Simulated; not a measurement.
The plutonium ion Pu68+, configuration [Ar] 3d8 (the NIST ground configuration). Method: non-relativistic Kohn-Sham, LB94 model potential, spin-polarised, spherical densities, point nucleus; open shells are filled with parallel spins first (spin-orbit coupling, left out, can overturn this in heavy ions); relativity is left out, which matters for an element this heavy; computed with a radial shooting solver on a logarithmic mesh with Libxc functionals.

Radial electron density D(r) = 4 pi r^2 rho(r):

r (bohr)  D(r) (e/bohr)   spin D(r)
0.001773          16.90  -0.0000729
0.001983          20.32  -0.0000875
0.0022            24.02   -0.000103
0.002461          28.62   -0.000122
0.002753          33.90   -0.000143
0.003055          39.45   -0.000165
0.003417          46.12   -0.000189
0.003791          52.94   -0.000212
0.00424           60.91   -0.000232
0.004743          69.39   -0.000244
0.005263          77.57   -0.000238
0.005886          86.47   -0.000198
0.006584          95.14  -0.0000924
0.007306          102.6    0.000111
0.008171          109.7    0.000533
0.00914           115.4     0.00133
0.01014           119.1     0.00265
0.01134           121.1     0.00518
0.01259           121.2     0.00928
0.01408           119.6      0.0169
0.01575           116.8      0.0302
0.01747           114.0      0.0511
0.01954           111.7      0.0885
0.02186           111.5       0.151
0.02426           113.9       0.244
0.02713           120.0       0.403
0.0301            128.7       0.631
0.03367           140.1        1.00
0.03766           151.7        1.55
0.04179           160.4        2.28
0.04674           165.1        3.35
0.05228           163.6        4.77
0.05801           156.5        6.42
0.06489           144.9        8.52
0.07258           132.6        10.8
0.08053           123.9        13.0
0.09007           120.3        14.9
0.09995           122.2        16.2
0.1118            127.0        16.7
0.125             129.7        16.0
0.1387            125.8        14.3
0.1552            112.4        11.7
0.1736            90.63        8.71
0.1926            66.79        6.01
0.2154            42.37        3.60
0.241             23.26        1.89
0.2674            11.55       0.908
0.2991            4.585       0.352
0.3318            1.634       0.124
0.3712           0.4375      0.0331
0.4151          0.09231     0.00704
0.4606          0.01719     0.00133
0.5152         0.002122    0.000169

D(r) has 3 maxima, at r = 0.0120, 0.0483, 0.125 bohr, and minima at 0.0210, 0.0908 bohr, inside which lie 1.95, 11.73 electrons.

Run time: the calculation behind this took 0.21 s (wall time) on one thread (processor not recorded).
